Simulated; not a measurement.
The berkelium ion Bk92.8+, 4.2 electrons, occupied as [He] 2s(up 1, down 0.2) 2p1 (fractional occupations, a model configuration).

All-electron calculation, scalar-relativistic Kohn-Sham, PBE, spin-polarised, spherical densities, finite nucleus; open shells are filled with parallel spins first (spin-orbit coupling, left out, can overturn this in heavy ions); Fermi nuclear charge, rms radius 5.82 fm (estimated from 0.836 A^(1/3) + 0.57 fm). Program: a radial shooting solver on a logarithmic mesh with Libxc functionals.

Energy parts (eV):
total: -374911.22
kinetic: 510723.61
electron-nucleus: -891197.34
Hartree: 8466.09
exchange-correlation: -2903.57

Orbitals (lengths in bohr, moments of r in powers of bohr; <r^-3> diverges for s and p1/2; r(max) is where P^2 peaks):
orbital,occ.,eigenvalue (eV),<r^4>,<r^-3>,r(max)
1s up,1,-145400.5,1.446e-07,-,0.007348
1s down,1,-145340.7,1.443e-07,-,0.007348
2s up,1,-36848.52,0.00001683,-,0.04352
2s down,0.2,-36708.01,0.00001692,-,0.04353
2p up,1,-32303.42,0.00001517,65650,0.03735
2p down,0,-32165.39,0.00001527,65660,0.03733

The highest occupied level is 2p up at -32303 eV. The spin density at the nucleus is 597969 e/bohr^3 (1s -335, 2s 598304). The electron density at the nucleus is 9.643e+06 e/bohr^3 (large components only). The density falls to 0.001 e/bohr^3 at r = 0.22 bohr. Spin moment in Bohr magnetons: 1.8.

Cost: the run behind this took 0.06 s of wall time on one thread (processor not recorded).
